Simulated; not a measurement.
Input (CCSD(T,core; 1s of Na to Cl frozen)/cc-pwCVTZ): A basis named .json is the Basis Set Exchange file of that set.

Input:
```yaml
crystal:
  periodic: [false, false, false]
  atoms:
    - {symbol: O, position_ang: [-0.00000000, -0.00000000, -1.03556991]}
    - {symbol: Si, position_ang: [0.00000000, 0.00000000, 0.45356387]}
    - {symbol: H, position_ang: [0.00000000, 0.00000000, 1.93466511]}
basis:
  gaussian:
    orbitals: cc-pwCVTZ.json
total_charge: 1
magnetization: {spin_polarized: false}
correlation: {method: ccsd_t, frozen_orbitals: {H: 0, O: 0, Si: 1}}
```

End of the output:

```
integrals: 0.16 GiB planned
682 factors; integrals over basis functions are off by at most 1.3e-3 eV
mean field: 0.22 GiB planned
mean field evaluation 1: about -9892.6737 eV, gradient 8.5e1 eV
mean field evaluation 2: about -9892.6766 eV, gradient 8.5e1 eV
mean field evaluation 4: about -9905.9916 eV, gradient 1.2e1 eV
mean field evaluation 8: about -9906.3742 eV, gradient 4.4e-1 eV
mean field evaluation 16: about -9905.9895 eV, gradient 1.2e1 eV
mean field evaluation 32: about -9892.4408 eV, gradient 3.2e0 eV
mean field evaluation 64: about -9890.9342 eV, gradient 9.0e-4 eV
mean field -9906.37508626 eV, -364.0525696379 hartree, gradient 3.8e-6 eV, S^2 0.000000; 2 other end points of the search recorded, 0 dependent functions left out
1 core orbitals not correlated
reference -9906.37508626 eV, -364.0525696379 hartree; 10, 10 occupied and 105, 105 virtual orbitals, 682 factors
second order -17.76623383 eV of doubles, -0.00000000 eV of singles
coupled cluster: 0.40 GiB planned
cycle   1  -17.17972096 eV  change    5.9e-1 eV  update   1.5e-1
cycle   2  -17.65569173 eV  change   -4.8e-1 eV  update   7.4e-2
cycle   3  -17.81946999 eV  change   -1.6e-1 eV  update   3.1e-2
cycle   4  -17.79855843 eV  change    2.1e-2 eV  update   1.0e-2
cycle   5  -17.79411049 eV  change    4.4e-3 eV  update   2.7e-3
cycle   6  -17.79552661 eV  change   -1.4e-3 eV  update   8.9e-4
cycle   7  -17.79537059 eV  change    1.6e-4 eV  update   2.7e-4
cycle   8  -17.79524886 eV  change    1.2e-4 eV  update   1.2e-4
cycle   9  -17.79524463 eV  change    4.2e-6 eV  update   5.0e-5
cycle  10  -17.79523518 eV  change    9.4e-6 eV  update   2.5e-5
cycle  11  -17.79521853 eV  change    1.7e-5 eV  update   9.3e-6
perturbative correction -0.61376694 eV, -0.0225555191 hartree
Total energy: -9924.78407173 eV, -364.7290873759 hartree
```
